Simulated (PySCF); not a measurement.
Gas-phase reaction: 2 CF₃Br = Br₂ + C₂F₆

Method: PySCF energies (xtb for GFN2) plus ideal-gas RRHO corrections (1 bar). † marks an energy on the PBE0/def2-TZVP geometry and frequencies; other levels use their own. 6-31G* has spherical d functions here. All species are closed-shell singlets. B3LYP is the form with VWN-RPA correlation. Br: all electrons, no relativistic terms.

PBE0/def2-QZVP† gives ΔH°(298 K) = -5 kJ.

Problem. What do B3LYP/6-31G*, GFN2-xTB, PBE/def2-SVP give?

Solution. B3LYP/6-31G*: -16 kJ; GFN2-xTB: -33 kJ; PBE/def2-SVP: 1 kJ. For scale, ΔH°(298 K) is -5 kJ at this level, -3 kJ at ωB97M-V/def2-TZVP†, and runs from -39 to 11 kJ over the 19 levels computed.
